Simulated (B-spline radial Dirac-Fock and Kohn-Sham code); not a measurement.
# Pa⁷⁶⁺: eigenvalues, ΔSCF and the reference

System: protactinium as Pa⁷⁶⁺, 1s2 2s2 2p6 3s2 3p3.

The density-functional columns are spherical, spin-unpolarised Dirac-Kohn-Sham results without Breit or QED terms: −ε is minus the orbital energy of the initial state and ΔSCF the difference of two total energies. The reference in the last column comes from Dirac-Fock (average of configuration) total-energy differences with a finite nucleus, the Breit interaction including its frequency dependence, and self-energy and vacuum-polarisation corrections. All numbers are from a B-spline atomic structure program, in eV; a selection of levels is shown. The Kohn-Sham columns are given as differences from the reference. For the 1s level of heavy atoms much of the gap between ΔSCF and the reference is the Breit and QED part, -702.5 eV here; for other levels the error of the functional can be larger.

```csv
level,LDA −ε − DF,LDA ΔSCF − DF,Dirac-Fock
1s,-120.9,+702.9,119749.3
2s,-210.2,-7.6,27929.2
2p3/2,-162.8,+44.4,23538.7
3s,-65.3,+17.4,11191.5
3p,-60.8,+22.2,10281.7
```

Values without a named source are computed, but for edge energies of neutral atoms, which are taken from tables.
